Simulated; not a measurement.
Species: the nickel ion Ni2+. Configuration: [Ar] 3d(up 4.5, down 3.5) (fractional occupations, a model configuration).

Calculated with a radial shooting solver on a logarithmic mesh with Libxc functionals: scalar-relativistic Kohn-Sham, r2SCAN, spin-polarised, spherical densities, finite nucleus; meta-GGA in the generalised Kohn-Sham scheme; Fermi nuclear charge, rms radius 3.7757 fm.

Energy parts (eV):
total: -41355.792
kinetic: 41931.926
electron-nucleus: -98757.615
Hartree: 17186.017
exchange-correlation: -1716.119

Orbitals (lengths in bohr, moments of r in powers of bohr; <r^-3> diverges for s and p1/2):
\begin{tabular}{lrrrrr}
orbital & occ. & eigenvalue (eV) & <r> & <r^4> & <r^-3> \\ \hline
1s up & 1 & -8258.460 & 0.05410 & 0.00003995 & - \\
1s down & 1 & -8258.465 & 0.05410 & 0.00003995 & - \\
2s up & 1 & -1011.507 & 0.2445 & 0.008696 & - \\
2s down & 1 & -1010.781 & 0.2444 & 0.008677 & - \\
2p up & 3 & -871.2234 & 0.2153 & 0.006566 & 624.5 \\
2p down & 3 & -870.6738 & 0.2151 & 0.006547 & 625.1 \\
3s up & 1 & -135.1170 & 0.7400 & 0.6483 & - \\
3s down & 1 & -133.6435 & 0.7409 & 0.6524 & - \\
3p up & 3 & -93.9732 & 0.7784 & 0.8940 & 78.77 \\
3p down & 3 & -92.5138 & 0.7801 & 0.9041 & 78.32 \\
3d up & 4.5 & -29.0476 & 0.9571 & 3.577 & 7.173 \\
3d down & 3.5 & -27.6909 & 0.9713 & 3.900 & 7.052 \\
\end{tabular}

The highest occupied level is 3d down at -27.691 eV. The density falls to 0.001 e/bohr^3 at r = 2.95 bohr.

The run behind this needed 0.15 s on one thread (processor not recorded).
